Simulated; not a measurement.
**Reading a saddle point**

A first-order saddle point of C2H6BFO, closed shell, PBE0-D4/def2-TZVP, with one imaginary mode of 1365i cm⁻¹:

```
11
angstrom
B -0.0447 0.7003 -0.8721
O 0.7390 0.2230 0.3481
C 0.9643 -1.1690 0.5970
C -1.3648 1.0160 -0.3562
H -0.1737 0.7980 0.7242
F 0.6937 0.9100 -1.9492
H 1.5415 -1.5721 -0.2354
H 0.0136 -1.6991 0.6810
H 1.5325 -1.2650 1.5209
H -2.0522 1.7253 -0.8018
H -1.8489 0.3327 0.3434
```

Computed with an electronic-structure code (basis: def2-TZVPP and def2-QZVPP); correlated methods freeze the cores. Extrapolation: Hartree–Fock as exp(−7.88 √X), correlation as X^−2.97.

(1) Which contacts change along the imaginary mode, and what lies on either side? (A judgement: the text doesn't fix the answer.)

(2) Which side is lower, and how far does the saddle lie above each? (An estimate is asked for; the value comes from the calculation.)

T1 diagnostic: at most 0.013. The start structure is not quite a true minimum (one mode of 30i cm⁻¹).

Answers

(1) By the calculation: The step is C₂H₆BFO ([CH3][O][B]([CH3])[F]) → CH₂BF ([CH2][B][F]) + CH₄O ([CH3][OH]) (still joined by a long B–O bond), with the molecules in contact on both sides. Shortening one way: O2–H5; lengthening the same way: B1–O2, C4–H5.
```csv
pair,one side (Å),saddle (Å),other side (Å)
O2–H5,2.69,1.14,0.97
B1–O2,1.35,1.53,1.58
C4–H5,1.09,1.62,2.45
```

(2) By the calculation: The side with B1–O2, C4–H5 short is lower by 3.092 eV; the saddle lies 3.721 eV above it and 0.629 eV above the other (CCSD(T) at an estimated basis limit (MP2 extrapolated from triple and quadruple zeta, plus CCSD(T) − MP2 in triple zeta); electronic energies).

Labels in which every atom is bracketed show which atoms are joined, not bond orders.

For scale, one of the runs: CCSD(T)/def2-TZVPP, 239 basis functions, launched by `dft run in.yaml --threads 4 --pin off --events-out ev --progress --plain --max-ram 9574MiB`. The run took 2.2 min on 4 CPU threads of an Arm Neoverse V2 (shared host), with 4.9 GiB of host memory at its peak.
